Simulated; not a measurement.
Program: an electronic-structure code. Geometries: PBE0-D4/def2-TZVP. ΔE: electronic, gas phase. CBS: MP2 limit from def2 TZ/QZ plus the TZ coupled-cluster correction, frozen cores. Functionals use def2-TZVPP. For Ga, Ge outer-core shells are correlated without core-valence functions, which leaves a few kJ/mol of doubt a bond. Scalar relativity is left out up to krypton. One conformer a species, not always the lowest.

Reaction (cleavage of the Ga–Ge bond): `[SiH3][GeH2][GaH2]` + `CCN` → `CC[NH][GaH2]` + `[SiH3][GeH3]`

**Question.** Is it downhill or uphill in electronic energy at CCSD(T)/CBS, and by how much? (Best estimate.)

**Answer.** The program gave: Downhill: ΔE = -4.0 kcal/mol.

**Question.** What do these levels give: revPBE-D4, BLYP-D4, r2SCAN-D4, ωB97X-V, ωB97M-V, B2PLYP, PBE0, RPA@PBE/def2-TZVPP, CCSD/def2-SVP, MP2/def2-TZVPP, SCS-MP2/def2-TZVPP, CCSD(T)/def2-TZVPP? (Estimate.)

**Answer.** Computed: revPBE-D4 -2.4, BLYP-D4 -3.9, r2SCAN-D4 -3.4, ωB97X-V -3.9, ωB97M-V -3.1, B2PLYP -4.1, PBE0 -1.2, RPA@PBE/def2-TZVPP -4.9, CCSD/def2-SVP -6.8, MP2/def2-TZVPP -5.0, SCS-MP2/def2-TZVPP -5.2, CCSD(T)/def2-TZVPP -4.3 kcal/mol.

Largest T1 diagnostic among the species: 0.014.

At CCSD(T), def2-SVP lies −3.4 kcal/mol from the extrapolated value and def2-TZVPP −0.3 kcal/mol. Leaving LDA and LC-ωPBE aside and taking each functional with its dispersion term where it has one, the values, not all of them listed here, spread over 3.7 kcal/mol, from B97M-V to HSE06-D4. LDA lies −3.0 kcal/mol from PBE without D4.

Wall times of runs on species here (8 to 12 atoms): HSE06-D4/def2-TZVPP single point, 1.1 s on 2 threads; PBE0-D4/def2-TZVP vibrational analysis (4 runs), 26 s to 5.7 min each on 2 to 4 threads, plus one NVIDIA H100 GPU for one of the runs. They ran on AMD EPYC 7R13 or Intel Xeon at 2.5 GHz (where recorded). Some hosts and some GPUs were shared with other jobs. The program was a development build.
